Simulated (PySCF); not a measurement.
An unknown gives this computed stick spectrum. Level of theory: PySCF, TDDFT CAM-B3LYP/def2-SVPD, vertical, gas phase, core orbitals frozen in the response. Geometries: GFN2-xTB, one conformer each.

```csv
state,E (eV),f
S1,7.20,0.0007
S2,7.72,0.0026
S3,7.86,0.025
S4,7.98,0.0029
S5,8.18,0.019
S6,8.36,0.0096
S7,8.39,0.121
S8,8.52,0.028
```

Triplets computed (Tamm–Dancoff): 6.92, 7.51, 7.52 eV.

Question: Which candidate is it? All have the formula C3H12OSi2.
A. `CO[Si](C)(C)[SiH3]`
B. `CC[SiH2]CO[SiH3]`
C. `C[SiH2][SiH2]CCO`
D. `CC[SiH2]C[SiH2]O`

Answer: D. Its S1, at 7.20 eV, is the highest among the candidates; the nearest of the others has S1 at 6.90 eV. S1 is HOMO→LUMO (74%). Löwdin shares by element: HOMO carbon 25% or more, silicon 18% or more, oxygen 16%, hydrogen 12% or more (atoms not listed hold the other 29%); LUMO oxygen 20%, silicon 19% or more, hydrogen 13% or more, carbon 10% or more (atoms not listed hold the other 39%). At the same level the other candidates give, for their lowest levels:
- `CC[SiH2]CO[SiH3]`: 6.52 eV (f 0.006); 7.32 eV (f 0.024); 7.52 eV (f 0.008); 7.56 eV (f 0.017); 7.96 eV (f 0.027); T1 6.22 eV; HOMO -8.84, LUMO 0.99 eV
- `C[SiH2][SiH2]CCO`: 6.90 eV (f 0.021); 7.02 eV (f 0.018); 7.40 eV (f 0.021); 7.57 eV (f 0.016); 7.78 eV (f 0.004); T1 6.13 eV; HOMO -9.11, LUMO 0.95 eV
- `CO[Si](C)(C)[SiH3]`: 6.63 eV (f 0.029); 6.95 eV (f 0.052); 7.17 eV (f 0.038); 7.44 eV (f 0.023); 7.81 eV (f 0.045); T1 5.87 eV; HOMO -8.80, LUMO 1.05 eV

Shape of the structure used: `[CH3:1][CH2:2][SiH2:3][CH2:4][SiH2:5][OH:6]`: C1–C2–Si3–C4 -58°, C2–Si3–C4–Si5 -59°, Si3–C4–Si5–O6 53°, H–O6–Si5–C4 47°.

Without π bonds the low states are Rydberg-like; a valence basis with one diffuse set may place them up to an eV too high.

Cost: 4 timed runs behind this (TDDFT CAM-B3LYP/def2-SVPD; inputs of 18 atoms) took 56 to 98 s of wall time each, on one thread of Arm Neoverse N1 or Arm Neoverse V1. The hosts were shared with other jobs, which can slow a run.
